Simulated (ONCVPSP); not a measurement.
# Ca (Z = 20): ONCV pseudisation with PBEsol, scalar-relativistic reference atom.

ONCVPSP 4.0.1 was run on this input:

```
# ATOM AND REFERENCE CONFIGURATION
# atsym  z   nc   nv     iexc    psfile
  Ca 20.00    3    3  -116133      upf
#
#   n    l    f
    1    0    2.00
    2    0    2.00
    2    1    6.00
    3    0    2.00
    3    1    6.00
    4    0    2.00
#
# PSEUDOPOTENTIAL AND OPTIMIZATION
# lmax
    2
#
#   l,   rc,      ep,       ncon, nbas, qcut
    0    1.85    0.00    5   10    7.90
    1    1.55    0.00    4    8    9.40
    2    1.70    0.15    5    9    5.20
#
# LOCAL POTENTIAL
# lloc, lpopt,  rc(5),   dvloc0
    4    5    1.00    3.00
#
# VANDERBILT-KLEINMAN-BYLANDER PROJECTORs
# l, nproj, debl
    0    3    0.40
    1    1    1.20
    2    1    1.50
#
# MODEL CORE CHARGE
# icmod, fcfact, rcfact
    3    3.75    1.50
#
# LOG DERIVATIVE ANALYSIS
# epsh1, epsh2, depsh
   -3.00    5.00    0.02
#
# OUTPUT GRID
# rlmax, drl
    6.00    0.01
#
# TEST CONFIGURATIONS
# ncnf
    4
# nvcnf
#   n    l    f
    3
    3    0    2.00
    3    1    6.00
    4    0    1.00
#
    3
    3    0    2.00
    3    1    6.00
    4    0    0.00
#
    3
    3    0    2.00
    3    1    6.00
    4    0    1.50
#
    4
    3    0    2.00
    3    1    6.00
    4    0    1.50
    3    2    0.50
#
```

Command:

```bash
oncvpsp.x < Ca.dat > Ca.out
```

Resulting log (shortened: citation, most of the input echo, consistency checks and plot data are left out):

```
ONCVPSP  (Optimized Norm-Conservinng Vanderbilt PSeudopotential)
scalar-relativistic version 4.0.1

#   n    l    f        energy (Ha)
    1    0    2.00    -1.4494121E+02
    2    0    2.00    -1.5205494E+01
    2    1    6.00    -1.2291571E+01
    3    0    2.00    -1.7256726E+00
    3    1    6.00    -1.0271233E+00
    4    0    2.00    -1.3835527E-01

Reference configufation results
  iterations    22
  all-electron total energy (Ha)   -6.79468298D+02

Begin loop to  construct optimized pseudo wave functions
and semi-local pseudopoentials for all angular momenta

   Wellstate for l =  0  n =  5
     eigenvalue =   0.2616
     asymptotic potential =   0.7616
     half-point radius =  8.1006

Calculating optimized projector #   1

 for l=   0

    Fraction of norm inside rc  0.930711
    Optimizing pswf for qcut=   7.91 a_B^-1,  ecut=  31.29 Ha
    Residual kinetic energy error=  2.43D-07 Ha

    Energy error per electron        Cutoff
         Ha          eV             Ha
         0.01000     0.27211       14.02
         0.00100     0.02721       19.33
         0.00010     0.00272       23.49
         0.00001     0.00027       26.62

Calculating optimized projector #   2

 for l=   0

    Fraction of norm inside rc  0.041149
    Optimizing pswf for qcut=   7.91 a_B^-1,  ecut=  31.29 Ha
    Residual kinetic energy error=  5.48D-08 Ha

    Energy error per electron        Cutoff
         Ha          eV             Ha
         0.01000     0.27211        4.44
         0.00100     0.02721       15.44
         0.00010     0.00272       20.97
         0.00001     0.00027       25.01

Calculating optimized projector #   3

 for l=   0

    Fraction of norm inside rc  0.045090
    Optimizing pswf for qcut=   7.91 a_B^-1,  ecut=  31.29 Ha
    Residual kinetic energy error=  9.71D-08 Ha

    Energy error per electron        Cutoff
         Ha          eV             Ha
         0.01000     0.27211        7.71
         0.00100     0.02721       16.07
         0.00010     0.00272       21.63
         0.00001     0.00027       25.55

Calculating optimized projector #   1

 for l=   1

    Fraction of norm inside rc  0.745797
    Optimizing pswf for qcut=   9.41 a_B^-1,  ecut=  44.30 Ha
    Residual kinetic energy error=  2.61D-08 Ha

    Energy error per electron        Cutoff
         Ha          eV             Ha
         0.01000     0.27211       10.49
         0.00100     0.02721       13.91
         0.00010     0.00272       25.16
         0.00001     0.00027       32.76

WARNING wellstate: moderately localized bound state found for n= 3 l=  2
WARNING scattering state with energy  0.05000000
WARNING will be used for the first projector

   Wellstate for l =  2  n =  4
     eigenvalue =   0.0500
     asymptotic potential =   0.5500
     half-point radius = 24.6589

Calculating optimized projector #   1

 for l=   2

    Fraction of norm inside rc  0.055232
    Optimizing pswf for qcut=   5.20 a_B^-1,  ecut=  13.50 Ha
    Residual kinetic energy error=  6.40D-03 Ha

    Energy error per electron        Cutoff
         Ha          eV             Ha
         0.01000     0.27211       12.17
         0.00100     0.02721       47.20
         0.00010     0.00272       94.49
         0.00001     0.00027      106.49

Construct Vanderbilt / Kleinmman-Bylander projectors

B matrix Hermiticity error, ll=   0
   1   2    7.5079E-05
   1   3   -9.6069E-05
   2   3    5.8876E-06

  Orthonormal projector coefficients  1.3464E+01  2.8458E+00  3.8790E-01

Model core correction analysis
  based on d2Exc/dn_idn_j

d2excae - all-electron derivatives

   -3.972537D-02   -3.600247D-02   -2.216587D-03
   -3.600297D-02   -3.408099D-02   -3.061661D-03
   -2.216342D-03   -3.061251D-03   -3.023160D-02

d2excps - pseudofunction derivatives with no core correction

   -4.304221D-02   -3.841855D-02   -2.506340D-03
   -3.841921D-02   -3.631527D-02   -3.238153D-03
   -2.506156D-03   -3.237760D-03   -3.025336D-02

rms 2nd derivative error    1.760677E-03

rmatch, rhocmatch    0.6219    9.4638

Teter function model core charge with specified parameters

d2excps - pseudofunction derivatives with core correction

   -3.706483D-02   -3.459771D-02   -2.051682D-03
   -3.459784D-02   -3.346268D-02   -2.948931D-03
   -2.051384D-03   -2.948506D-03   -3.022009D-02

rms 2nd derivative error    1.129824E-03

Pseudoatom total energy  -36.909771

Diagnostic tests using Vanderbilt-Kleinman-Bylander pseudopotentials
  1 or more projectors used as specified by nproj input data

   l    rcore       rmatch      e in        delta e   norm test  slope test

   0   1.8584627   1.9148897  -1.7256726   0.0000005   1.0000858   1.0000820
   0   1.8584627   1.9148897  -0.1383553   0.0000014   1.0000235   1.0000191
   0   1.8584627   1.9148897   0.2616447   0.0000115   1.0001522   1.0001522

   1   1.5531537   1.6003108  -1.0271233  -0.0000065   0.9999962   1.0000111

   2   1.7091577   1.7610514   0.0500000   0.0000012   1.0000011   1.0000011

 Testing for bound ghosts
   n   l    E NL Schr. Eq   E Basis Diag.   E Cutoff

   1   0       -1.725672       -1.725670    162.13
   2   0       -0.138354       -0.066329    162.13

   2   1       -1.027130       -1.026783     92.22

   3   2       -0.071722       -0.051324    117.88

 Testing for highly-localized positive-energy ghosts
       l    <radius>/rc     E Basis Diag.   E Cutoff

       0        0.886364       18.516671    162.13  WARNING - GHOST(+)

Test configuration 0

   n   l     f        eae           eps        diff
   1   0  2.0000 -144.94121117
   2   0  2.0000  -15.20549423
   2   1  6.0000  -12.29157062
   3   0  2.0000   -1.72567256   -1.72567202    5.45D-07
   3   1  6.0000   -1.02712328   -1.02712983   -6.54D-06
   4   0  2.0000   -0.13835527   -0.13835382    1.45D-06

    Total energies and differences
      AE_ref= -6.79468298D+02  AE_tst= -6.79468298D+02  dif=  0.00D+00
      PS_ref= -3.69097711D+01  PS_tst= -3.69097711D+01  dif=  2.84D-14
      PSP excitation error= -2.84D-14

Test configuration 1

   n   l     f        eae           eps        diff
   1   0  2.0000 -145.20011175
   2   0  2.0000  -15.46319522
   2   1  6.0000  -12.54936645
   3   0  2.0000   -1.97976887   -1.97986950   -1.01D-04
   3   1  6.0000   -1.28010945   -1.28012392   -1.45D-05
   4   0  1.0000   -0.32864305   -0.32864826   -5.21D-06

    Total energies and differences
      AE_ref= -6.79468298D+02  AE_tst= -6.79236581D+02  dif=  2.32D-01
      PS_ref= -3.69097711D+01  PS_tst= -3.66780443D+01  dif=  2.32D-01
      PSP excitation error= -9.49D-06

Test configuration 2

   n   l     f        eae           eps        diff
   1   0  2.0000 -145.51153060
   2   0  2.0000  -15.77238978
   2   1  6.0000  -12.85872616
   3   0  2.0000   -2.28184540   -2.28215518   -3.10D-04
   3   1  6.0000   -1.57973219   -1.57978329   -5.11D-05

    Total energies and differences
      AE_ref= -6.79468298D+02  AE_tst= -6.78807292D+02  dif=  6.61D-01
      PS_ref= -3.69097711D+01  PS_tst= -3.62487241D+01  dif=  6.61D-01
      PSP excitation error= -4.13D-05

Test configuration 3

   n   l     f        eae           eps        diff
   1   0  2.0000 -145.06339093
   2   0  2.0000  -15.32721103
   2   1  6.0000  -12.41332384
   3   0  2.0000   -1.84599409   -1.84603216   -3.81D-05
   3   1  6.0000   -1.14701056   -1.14701922   -8.66D-06
   4   0  1.5000   -0.23083548   -0.23083565   -1.71D-07

    Total energies and differences
      AE_ref= -6.79468298D+02  AE_tst= -6.79376293D+02  dif=  9.20D-02
      PS_ref= -3.69097711D+01  PS_tst= -3.68177628D+01  dif=  9.20D-02
      PSP excitation error= -3.12D-06

Test configuration 4

   n   l     f        eae           eps        diff
   1   0  2.0000 -144.88974795
   2   0  2.0000  -15.14284934
   2   1  6.0000  -12.22997200
   3   0  2.0000   -1.67061105   -1.67149704   -8.86D-04
   3   1  6.0000   -0.97543513   -0.97594503   -5.10D-04
   4   0  1.5000   -0.12621159   -0.12618567    2.59D-05
   3   2  0.5000   -0.04065835   -0.04062363    3.47D-05

    Total energies and differences
      AE_ref= -6.79468298D+02  AE_tst= -6.79429758D+02  dif=  3.85D-02
      PS_ref= -3.69097711D+01  PS_tst= -3.68711771D+01  dif=  3.86D-02
      PSP excitation error= -5.44D-05
```

The run took about 3.8 s on one core of a shared server CPU.
